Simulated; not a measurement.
Values are calculated unless marked as measured or tabulated.
Pa77+, 14 electrons, occupied as [Ne] 3s2 3p2. Level of theory: scalar-relativistic Kohn-Sham, LB94 model potential, spin-polarised, spherical densities, finite nucleus; open shells are filled with parallel spins first (spin-orbit coupling, left out, can overturn this in heavy ions); Fermi nuclear charge, rms radius 5.6995 fm (a radial shooting solver on a logarithmic mesh with Libxc functionals).

Normalised radial functions P(r) = r R(r), r in bohr:

r,2s down
0.0005514,0.7679
0.0006118,0.8254
0.0006843,0.8912
0.0007593,0.9561
0.0008425,1.0247
0.0009424,1.1026
0.001046,1.1788
0.00116,1.2586
0.001298,1.3482
0.00144,1.4346
0.001598,1.5236
0.001787,1.6218
0.001983,1.7145
0.002218,1.8146
0.002461,1.9069
0.002731,1.9969
0.003055,2.0893
0.003389,2.1689
0.003761,2.2399
0.004207,2.3035
0.004668,2.3473
0.005179,2.3725
0.005793,2.3744
0.006428,2.3480
0.007132,2.2895
0.007978,2.1853
0.008852,2.0449
0.009822,1.8580
0.01099,1.6001
0.01219,1.3048
0.01353,0.9544
0.01513,0.5159
0.01679,0.0553
0.01878,-0.4908
0.02083,-1.0339
0.02312,-1.5975
0.02586,-2.2068
0.02869,-2.7521
0.03184,-3.2529
0.03561,-3.7135
0.03951,-4.0416
0.04384,-4.2517
0.04904,-4.3280
0.05441,-4.2518
0.06038,-4.0375
0.06753,-3.6694
0.07494,-3.2278
0.08315,-2.7256
0.093,-2.1617
0.1032,-1.6576
0.1145,-1.2055
0.1281,-0.8017
0.1421,-0.5136
0.159,-0.2938
0.1764,-0.1612
0.1957,-0.0811
0.2189,-0.0348
0.2429,-0.0142
0.2695,-0.0051
0.3015,-0.0015
0.3345,-0.0004
0.3712,-0.0001
0.4151,0.0000
0.4606,0.0000

2s down: eigenvalue -28141 eV, 1 radial node at r = 0.0170 bohr, <r> = 0.0576 bohr, 90 % of the charge inside 0.0898 bohr.

The calculation behind this took 0.11 s (wall time) on one thread (processor not recorded).
